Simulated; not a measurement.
Values are calculated unless marked as measured or tabulated.
Minus the highest occupied eigenvalue as an estimate of the ionisation energy, Pu20+ to Pu39+. The LB94 potential has the -1/r tail that LDA and GGA lack but no energy functional. Code: a radial shooting solver on a logarithmic mesh with Libxc functionals. Model: Dirac Kohn-Sham, LB94 model potential, spin-unpolarised, spherical densities, finite nucleus; open shells fill j = l - 1/2 first; Fermi nuclear charge, rms radius 5.8948 fm.

species           configuration   HOMO  -e(HOMO) (eV)  <r> (bohr)  IE, NIST (eV)    kind
Pu20+             [Xe] 4f14 5d6  5d5/2         505.33       0.773            503  theory
Pu21+             [Xe] 4f14 5d5  5d5/2         535.15       0.765            532  theory
Pu22+             [Xe] 4f14 5d4  5d3/2         578.02       0.740            575  theory
Pu23+             [Xe] 4f14 5d3  5d3/2         609.36       0.732            605  theory
Pu24+             [Xe] 4f14 5d2  5d3/2         641.17       0.725            637  theory
Pu25+             [Xe] 4f14 5d1  5d3/2         673.44       0.718            668  theory
Pu26+                 [Xe] 4f14  5p3/2         813.46       0.678            820  theory
Pu27+    [Kr] 4d10 4f14 5s2 5p5  5p3/2         848.03       0.673            850  theory
Pu28+    [Kr] 4d10 4f14 5s2 5p4  5p3/2         883.00       0.667            890  theory
Pu29+    [Kr] 4d10 4f14 5s2 5p3  5p3/2         918.40       0.662            930  theory
Pu30+    [Kr] 4d10 4f14 5s2 5p2  5p1/2         1038.5       0.604           1030  theory
Pu31+    [Kr] 4d10 4f14 5s2 5p1  5p1/2         1077.6       0.600           1070  theory
Pu32+        [Kr] 4d10 4f14 5s2  5s1/2         1187.9       0.586           1180  theory
Pu33+        [Kr] 4d10 4f14 5s1  5s1/2         1228.7       0.582           1220  theory
Pu34+            [Kr] 4d10 4f14  4f7/2         1428.7       0.328           1340  theory
Pu35+            [Kr] 4d10 4f13  4f7/2         1494.9       0.325           1420  theory
Pu36+            [Kr] 4d10 4f12  4f7/2         1562.1       0.321           1500  theory
Pu37+            [Kr] 4d10 4f11  4f7/2         1630.4       0.318           1580  theory
Pu38+            [Kr] 4d10 4f10  4f7/2         1699.7       0.315           1660  theory
Pu39+             [Kr] 4d10 4f9  4f7/2         1770.2       0.312           1740  theory

Reference values: NIST Atomic Spectra Database (exp. = measured, semi-emp. = semi-empirical, theory = theoretical value adopted there). Spin polarisation and multiplet splitting are left out.

Beside tabulated values, note that spin-unpolarised runs miss the spin-polarisation part of the exchange energy of open shells.

Cost: 20 timed runs behind this needed 0.12 to 0.17 s of wall time each (median 0.15 s), on one thread (processor not recorded).
